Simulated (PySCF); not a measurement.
Radial density of Mt⁸⁸⁺ (meitnerium, charge +88)

UHF, [Ar] 3d3, high-spin 4F determinant. Calculation: PySCF 2.14, in an uncontracted even-tempered set (16 s from 35 bohr⁻², ratio 2.5; 13 p from 45 bohr⁻², ratio 2.5; 7 d from 45 bohr⁻², ratio 2.5; 4 f from 160 bohr⁻², ratio 2.7; 3 g from 240 bohr⁻², ratio 2.7); scalar relativity by spin-free X2C-1e.

```csv
r (bohr),4πr²ρ (e/bohr),4πr²(ρα − ρβ)
0.0144,141.8,0.1547
0.0242,197.0,1.4503
0.0407,182.5,8.8577
0.0684,104.3,26.8041
0.115,110.7,25.0305
0.194,14.78,3.2195
0.326,0.09845,0.0262
```

Densities and radii are taken from the X2C orbitals without a picture-change correction, which distorts them close to the nucleus.

Spin-orbit coupling is strong in this species (close to jj coupling), so the high-spin LS determinant is a model state, not a physical level.
